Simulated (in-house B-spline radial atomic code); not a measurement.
How numerical settings move a run on Cm, [Rn] 5f7 6d1 7s2. Computed with an all-electron radial atomic-structure program (B-spline basis): Dirac-Kohn-Sham LDA VWN5, spherical fractional occupations, Fermi nucleus of rms radius 5.81532 fm.

Command:
```bash
python run_scf.py task.json out
```
Settings of the sound reference run:
```
Z                96
electrons        96
configuration    [Rn] 5f7 6d1 7s2
hamiltonian      dirac
method           lda,vwn
spin_polarised   False
nucleus          fermi
rms_radius       5.815319
mass_number      247
atomic_mass      247.0704
speed_of_light   137.036
knot_spacing     0.22
spline_order     8
gauss_points     12
box_radius       50
max_iterations   70
damping          0.5
damped_steps     3
diis_vectors     10
tolerance        1e-08
start            Thomas-Fermi
```

Time taken, with all properties: 3.3 s on 1 thread of Arm Neoverse N1, with other jobs on the host.

It converges in 12 iterations to -31324.023028 hartree, with 6d5/2 at -1.983 eV. The other runs change the listed settings, some to values that make no sense; their results aren't properties of the atom or ion. Radii are in bohr (the nuclear one in fm), a minus after a letter asks for a j subshell, and «unchanged» means within 1e-8 hartree. The run stops when the residual is below 10 × tolerance × max(1, Z/10), or a noise floor if that is larger, and the energy moves by less than 1e-8 × √|E| hartree; so very loose and very tight tolerances often act alike.

| changed settings | outcome |
| --- | --- |
| electrons = 97, configuration = [Rn] 5f7 6d1 7s2 8p-1, max_iterations = 50 | converged in 14 iterations to -31324.0217 hartree, a different physical problem (warning: 8p1/2 has a positive eigenvalue: unbound, held by the box) |
| box_radius = 100, max_iterations = 75, damped_steps = 1 | converged in 12 iterations, energy unchanged, 6d5/2 level +1.6e-05 eV |
| box_radius = 5 | converged in 10 iterations, energy +3.11e-01 hartree from the reference, 6d5/2 level +4.7e+00 eV (the program warns: 6d5/2 has a positive eigenvalue: unbound, held by the box; 6d3/2 has a positive eigenvalue: unbound, held by the box) |
| box_radius = 10 | converged in 11 iterations, energy +1.88e-03 hartree from the reference, 6d5/2 level +1.3e-01 eV (the program warns: 6d5/2 reaches the box edge; 5f5/2 reaches the box edge) |
| method = hf, speed_of_light = 48.01741 | stopped with error: Z/c is past the critical charge |
| diis_vectors = 4 | converged in 12 iterations, energy unchanged, 6d5/2 level +2.5e-05 eV |
| box_radius = 200 | converged in 12 iterations, energy unchanged, 6d5/2 level +5.3e-05 eV |
| box_radius = 7.5 | converged in 10 iterations, energy +2.32e-02 hartree from the reference, 6d5/2 level +8.0e-01 eV (the program warns: 6d5/2 reaches the box edge; 6p1/2 reaches the box edge) |
| box_radius = 3, max_iterations = 60, damped_steps = 8, start = bare nucleus | converged in 13 iterations, energy +4.40e+00 hartree from the reference, 6d5/2 level +3.0e+01 eV (the program warns: 6d5/2 has a positive eigenvalue: unbound, held by the box; 5f5/2 has a positive eigenvalue: unbound, held by the box) |
| box_radius = 3, max_iterations = 12 | converged in 10 iterations, energy +4.40e+00 hartree from the reference, 6d5/2 level +3.0e+01 eV (the program warns: 6d5/2 has a positive eigenvalue: unbound, held by the box; 5f5/2 has a positive eigenvalue: unbound, held by the box) |
| damped_steps = 0 | converged in 11 iterations, energy unchanged, 6d5/2 level +4.7e-05 eV |
| box_radius = 7.5, max_iterations = 3 | not converged after 3 iterations, last residual 7.8e-02, last energy +8.39e-02 hartree from the reference |
| damped_steps = 30 | converged in 19 iterations, energy unchanged, 6d5/2 level +4.5e-05 eV |
| knot_spacing = 1, spline_order = 6, first_knot = 0.0312, max_iterations = 75, damped_steps = 0 | converged in 7 iterations, energy +3.47e+03 hartree from the reference, 6d5/2 level -1.4e+00 eV |

Task: What happens with box_radius = 2?

Result: Converged in 9 iterations, energy +3.04e+01 hartree from the reference, 6d5/2 level +1.3e+02 eV (the program warns: 6d5/2 has a positive eigenvalue: unbound, held by the box; 6s1/2 has a positive eigenvalue: unbound, held by the box).

Task: What happens with box_radius = 25?

Result: Converged in 11 iterations, energy unchanged, 6d5/2 level +1.1e-04 eV.

Task: What happens with electrons = 97, configuration = [Rn] 5f7 6d1 7s3, max_iterations = 100?

Result: Stopped with error: shell 7s holds at most 2 electrons.

Task: What happens with damped_steps = 8?

Result: Converged in 15 iterations, energy unchanged, 6d5/2 level +2.3e-05 eV.
